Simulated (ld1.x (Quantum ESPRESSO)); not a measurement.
# PBE ultrasoft dataset for Dy, fully relativistic all-electron reference.

dysprosium (Dy), ultrasoft, made with ld1.x (Quantum ESPRESSO) 7.5 (PBE, fully relativistic). Core [Kr] 4d10 4f9, reference 5s2 5p6 5d1 6s0 6p0 (charge +2). Waves: 5s (bound): rcut 1.65, rcutus 1.90 bohr; 6s (bound, empty): rcut 1.65, rcutus 1.90 bohr; 5p (bound): rcut 2.70, rcutus 3.05 bohr; 6p (bound, empty): rcut 2.70, rcutus 3.05 bohr; 5d (bound): rcut 2.80, rcutus 3.40 bohr; 5d channel at -0.6 Ry: rcut 2.80, rcutus 3.40 bohr. Local part: all-electron potential smoothed inside 2.40 bohr (lloc = -1). Core correction: a·sin(br)/r model core inside 0.95 bohr. Augmentation charge: built from norm-conserving waves at rcut, not smoothed further.

Open shells are filled in proportion to 2j + 1 (rel_dist='average').

All-electron outer shells of the reference configuration (PBE, scalar-relativistic, ld1.x):

| shell | level (eV) | outermost node (bohr) | outermost maximum (bohr) |
| --- | --- | --- | --- |
| 5s | -66.89 | 0.63 | 1.14 |
| 5p | -42.52 | 0.67 | 1.30 |
| 4f | -23.24 | – | 0.53 |
| 6s | -15.44 | 1.53 | 2.96 |
| 5d | -15.18 | 0.76 | 1.84 |
| 6p | -10.93 | 1.81 | 3.66 |

**Question.** Is a potential produced?

**Answer.** No. ld1.x (Quantum ESPRESSO) 7.5 stopped with "chargeps: negative rho": the pseudo-density turned negative during the self-consistent test, most likely because a state had been found with a wrong node count and its wave set to zero before. Before that it printed "Warning: n=2, l=1 expected 0 nodes, found 1".

Cost: the calculation behind this lasted 1.2 s of wall time on one thread (processor not recorded).
